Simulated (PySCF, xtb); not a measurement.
Ga(H)2(Cl)(OH2) (ClGaH4O), SMILES O.[Cl][GaH2] (of its parts, which are bonded in the computed structure), neutral, multiplicity 1.

Harmonic wavenumbers (cm⁻¹) from GFN2-xTB (xtb) at its own minimum, in rising order: 83, 92, 156, 239, 259, 355, 378, 396, 542, 714, 1416, 1690, 1710, 3503, 3529.

Task: What does ωB97X-D3(BJ)/def2-SVP in PySCF give at its own minimum? (An estimate is asked for; the answer gives what the named calculation found.)

Result: 154, 215, 305, 390, 409, 504, 588, 639, 728, 770, 1617, 2017, 2051, 3750, 3890. Paired by order, the mean absolute difference is 198 cm⁻¹ and the zero-point energies are 21.5 and 25.8 kcal/mol.
